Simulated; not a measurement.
`O=C=NB(F)Cl` + `C[CH2][GeH]` → `O=C=NBF` + `C[CH2][Ge][Cl]`  (redistribution)

Gas-phase electronic energies from the program, PBE0-D4/def2-TZVP geometries. CBS: MP2 limit from def2 TZ/QZ plus the TZ coupled-cluster correction, frozen cores. This one scheme is used for every species. DFT in def2-TZVPP. B3LYP here is the variant with VWN-RPA as its local correlation; programs differ in this. For Ge outer-core shells are correlated without core-valence functions, which leaves a few kJ/mol of doubt a bond. Scalar relativity is left out up to krypton. Each species was taken in one conformer, which may not be the lowest.

`O=C=NB(F)Cl`:

```xyz
6

O    -1.049   -2.028    1.257
C    -0.719   -1.009    0.823
N    -0.436    0.093    0.430
B     0.385    0.809   -0.467
F     0.296    2.119   -0.507
Cl    1.523    0.016   -1.536
```

`C[CH2][GeH]`:

Z-matrix (Å, degrees):
```
C
C 1 1.522
H 1 1.093 2 111.5
H 1 1.095 2 111.9 3 119.8
H 1 1.092 2 111.1 3 -119.4
Ge 2 1.993 1 118.6 3 63.9
H 2 1.104 1 110.1 3 179.6
H 2 1.094 1 111.7 3 -64.0
H 6 1.602 2 93.5 1 34.2
```

`O=C=NBF`:

```xyz
6

O     1.154   -2.124    0.944
C     0.686   -1.236    0.367
N     0.228   -0.355   -0.312
B    -0.481    0.871   -0.288
F    -0.736    1.464   -1.437
H    -0.851    1.380    0.726
```

`C[CH2][Ge][Cl]`:

Z-matrix (Å, degrees):
```
C
C 1 1.517
H 1 1.092 2 111.4
H 1 1.094 2 111.5 3 120.5
H 1 1.092 2 111.4 3 -119.0
Ge 2 1.993 1 121.4 3 59.0
H 2 1.100 1 111.5 3 -178.3
H 2 1.101 1 111.4 3 -62.7
Cl 6 2.197 2 99.6 1 -3.2
```

Problem. Is it downhill or uphill in electronic energy at CCSD(T)/CBS, and by how much? (Best estimate.)

Solution. The calculation gave: Downhill: ΔE = -0.65 eV.

Problem. What do these levels give: revPBE-D4, B3LYP-D4, revPBE, CAM-B3LYP, LC-ωPBE, CCSD/def2-SVP, CCSD(T)/def2-SVP, MP2/def2-TZVPP, CCSD/def2-TZVPP, HF/def2-QZVPP, MP2/def2-QZVPP, MP2/CBS(def2)? (Estimate.)

Solution. Computed: revPBE-D4 -0.62, B3LYP-D4 -0.69, revPBE -0.65, CAM-B3LYP -0.64, LC-ωPBE -0.56, CCSD/def2-SVP -0.40, CCSD(T)/def2-SVP -0.40, MP2/def2-TZVPP -0.62, CCSD/def2-TZVPP -0.57, HF/def2-QZVPP -0.64, MP2/def2-QZVPP -0.66, MP2/CBS(def2) -0.69 eV.

Largest T1 diagnostic among the species: 0.016.

Leaving LDA and LC-ωPBE aside and taking each functional with its dispersion term where it has one, the values, not all of them listed here, spread over 0.16 eV, from BLYP-D4 to B97M-V. LDA lies +0.06 eV from PBE without D4. From PBE to PBE0 (25 % exact exchange), in def2-TZVPP and without D4, ΔE moves by +0.03 eV. At CCSD(T), def2-SVP lies +0.25 eV from the extrapolated value and def2-TZVPP +0.07 eV.

Wall times of runs on species here (6 to 9 atoms): revPBE-D4/def2-TZVPP single point (4 runs), 0.55 to 3.8 s each on 2 to 4 threads; LC-wPBE/def2-TZVPP single point (2 runs), 0.8 to 2.7 s each on 2 to 4 threads; B3LYP-D4/def2-TZVPP single point (4 runs), 1.1 to 8 s each on 2 to 4 threads; B97M-V/def2-TZVPP single point (4 runs), 1.9 to 16 s each on 2 to 4 threads; CCSD(T)/def2-TZVPP single point (4 runs), 3.5 s to 3.4 min each on 2 to 4 threads, plus one NVIDIA H100 GPU for one of the runs; PBE0-D4/def2-TZVP vibrational analysis (4 runs), 28 s to 3.2 min each on 2 to 4 threads. They ran on AMD EPYC 7R13 or AMD EPYC 9R45 (where recorded). Some hosts and some GPUs were shared, and the program was a development build.
